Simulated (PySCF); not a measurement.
Members of one series of related molecules.

All values: B3LYP/def2-SVPD (PySCF) at GFN2-xTB geometries, gas phase, one conformer each. Core orbitals are frozen in the response; Δα² is half the sum of the squared differences of the principal polarisabilities.

**Question.** Rank by dipole moment, lowest first.
A. `C#C[SiH]1CC=CC1`
B. `[F:1][CH:2]([F:3])[SiH:4]1[CH2:5][CH:6]=[CH:7][CH2:8]1` with F1–C2–Si4–C5 -173°
C. `[CH2:1]=[N:2][SiH:3]1[CH2:4][CH:5]=[CH:6][CH2:7]1` with C1–N2–Si3–C4 -130°
D. `[SiH3:1][CH2:2][SiH:3]1[CH2:4][CH:5]=[CH:6][CH2:7]1` with Si1–C2–Si3–C4 170°

**Answer.** A (0.20 D), D (0.64 D), C (1.34 D), B (2.58 D).

**Question.** Rank by mean static polarisability, highest first.
A. `[SiH3]C[SiH]1CC=CC1`
B. `C(F)([SiH]1CC=CC1)F`
C. `C#C[SiH]1CC=CC1`
D. `CS[SiH]1CC=CC1`
E. `[SiH3]O[SiH]1CC=CC1`

**Answer.** A (16.23 Å³), D (15.42 Å³), E (14.33 Å³), C (13.53 Å³), B (12.33 Å³).

All values together:

```csv
SMILES,formula,μ (D),HOMO (eV),LUMO (eV),α (Å³),Δα (Å³),electrons,α per electron (Å³)
[SiH3]C[SiH]1CC=CC1,C5H12Si2,0.64,-6.80,0.20,16.23,5.25,70,0.232
C#C[SiH]1CC=CC1,C6H8Si,0.20,-6.90,-0.25,13.53,4.43,58,0.233
FC(F)[SiH]1CC=CC1,C5H8F2Si,2.58,-7.16,0.09,12.33,3.19,70,0.176
CS[SiH]1CC=CC1,C5H10SSi,1.37,-6.47,-0.07,15.42,5.29,70,0.220
C=N[SiH]1CC=CC1,C5H9NSi,1.34,-6.72,-1.15,13.55,5.27,60,0.226
[SiH3]O[SiH]1CC=CC1,C4H10OSi2,0.32,-6.86,-0.10,14.33,2.97,70,0.205
```

Conformers: `[SiH3:1][CH2:2][SiH:3]1[CH2:4][CH:5]=[CH:6][CH2:7]1` with Si1–C2–Si3–C4 170°; `[F:1][CH:2]([F:3])[SiH:4]1[CH2:5][CH:6]=[CH:7][CH2:8]1` with F1–C2–Si4–C5 -173°; `[CH3:1][S:2][SiH:3]1[CH2:4][CH:5]=[CH:6][CH2:7]1` with C1–S2–Si3–C4 -72°; `[CH2:1]=[N:2][SiH:3]1[CH2:4][CH:5]=[CH:6][CH2:7]1` with C1–N2–Si3–C4 -130°.

**Question.** How closely does the mean polarisability follow the number of electrons in this set?

**Answer.** The correlation coefficient is 0.38; α per electron runs from 0.176 to 0.233 Å³.

Run times: 6 timed runs behind this (TDDFT B3LYP/def2-SVPD; inputs of 15 to 19 atoms) needed 44 s to 2 min of wall time each (median 59 s), on one thread of various Arm Neoverse and Intel Xeon processors. The hosts were shared, so the times are rough.
